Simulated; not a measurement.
Results of a calculation; reference values are marked as such.
Np III, 91 electrons, occupied as [Rn] 5f4 6d1 (not the ground configuration).

Level of theory: scalar-relativistic Kohn-Sham, PBEsol, spin-polarised, spherical densities, finite nucleus; open shells are filled with parallel spins first (spin-orbit coupling, left out, can overturn this in heavy ions); Fermi nuclear charge, rms radius 5.7436 fm (a radial shooting solver on a logarithmic mesh with Libxc functionals).

Energy parts (hartree):
total: -28740.7497
kinetic: 33902.8577
electron-nucleus: -72806.8214
Hartree: 10637.0336
exchange-correlation: -473.8195

Orbitals (lengths in bohr, moments of r in powers of bohr):
1s up: occ. 1; eigenvalue (hartree) -4373.162; <r> 0.01344; <1/r> 124.9
1s down: occ. 1; eigenvalue (hartree) -4373.162; <r> 0.01344; <1/r> 124.9
2s up: occ. 1; eigenvalue (hartree) -821.6105; <r> 0.05642; <1/r> 29.46
2s down: occ. 1; eigenvalue (hartree) -821.6095; <r> 0.05642; <1/r> 29.46
2p up: occ. 3; eigenvalue (hartree) -680.7171; <r> 0.05270; <1/r> 24.49
2p down: occ. 3; eigenvalue (hartree) -680.7162; <r> 0.05270; <1/r> 24.49
3s up: occ. 1; eigenvalue (hartree) -208.5949; <r> 0.1456; <1/r> 10.85
3s down: occ. 1; eigenvalue (hartree) -208.5809; <r> 0.1456; <1/r> 10.85
3p up: occ. 3; eigenvalue (hartree) -169.5656; <r> 0.1500; <1/r> 9.456
3p down: occ. 3; eigenvalue (hartree) -169.5511; <r> 0.1500; <1/r> 9.456
3d up: occ. 5; eigenvalue (hartree) -136.1223; <r> 0.1365; <1/r> 8.764
3d down: occ. 5; eigenvalue (hartree) -136.1107; <r> 0.1365; <1/r> 8.764
4s up: occ. 1; eigenvalue (hartree) -53.87916; <r> 0.3149; <1/r> 4.742
4s down: occ. 1; eigenvalue (hartree) -53.86921; <r> 0.3149; <1/r> 4.741
4p up: occ. 3; eigenvalue (hartree) -41.12585; <r> 0.3395; <1/r> 4.162
4p down: occ. 3; eigenvalue (hartree) -41.11721; <r> 0.3395; <1/r> 4.162
4d up: occ. 5; eigenvalue (hartree) -28.44394; <r> 0.3521; <1/r> 3.760
4d down: occ. 5; eigenvalue (hartree) -28.43444; <r> 0.3521; <1/r> 3.760
4f up: occ. 7; eigenvalue (hartree) -15.07151; <r> 0.3474; <1/r> 3.418
4f down: occ. 7; eigenvalue (hartree) -15.05723; <r> 0.3473; <1/r> 3.418
5s up: occ. 1; eigenvalue (hartree) -12.46002; <r> 0.6535; <1/r> 2.145
5s down: occ. 1; eigenvalue (hartree) -12.41211; <r> 0.6524; <1/r> 2.150
5p up: occ. 3; eigenvalue (hartree) -8.49508; <r> 0.7362; <1/r> 1.848
5p down: occ. 3; eigenvalue (hartree) -8.43236; <r> 0.7346; <1/r> 1.853
5d up: occ. 5; eigenvalue (hartree) -4.36202; <r> 0.8628; <1/r> 1.535
5d down: occ. 5; eigenvalue (hartree) -4.28364; <r> 0.8604; <1/r> 1.540
5f up: occ. 4; eigenvalue (hartree) -0.67834; <r> 1.371; <1/r> 0.9719
5f down: occ. 0; eigenvalue (hartree) -0.59089; <r> 1.390; <1/r> 0.9652
6s up: occ. 1; eigenvalue (hartree) -2.35829; <r> 1.434; <1/r> 0.9196
6s down: occ. 1; eigenvalue (hartree) -2.26903; <r> 1.439; <1/r> 0.9158
6p up: occ. 3; eigenvalue (hartree) -1.40092; <r> 1.763; <1/r> 0.7322
6p down: occ. 3; eigenvalue (hartree) -1.32242; <r> 1.775; <1/r> 0.7263
6d up: occ. 1; eigenvalue (hartree) -0.54730; <r> 2.656; <1/r> 0.4758
6d down: occ. 0; eigenvalue (hartree) -0.48936; <r> 2.725; <1/r> 0.4632
7s up: occ. 0; eigenvalue (hartree) -0.56959; <r> 3.416; <1/r> 0.3698
7s down: occ. 0; eigenvalue (hartree) -0.52345; <r> 3.476; <1/r> 0.3620
7p up: occ. 0; eigenvalue (hartree) -0.38046; <r> 4.397; <1/r> 0.2851

The highest occupied level is 6d up at -14.893 eV. The configuration is held as typed, so some empty levels lie below it. Spin moment in Bohr magnetons: 5. The density falls to 0.001 e/bohr^3 at r = 3.98 bohr. Summed over all electrons, <r^2> = 60.82 bohr^2, which gives a Langevin (diamagnetic) susceptibility term of -48.2 x 10^-6 cm^3/mol.

The run behind this took 0.35 s (wall time) on one thread (processor not recorded).
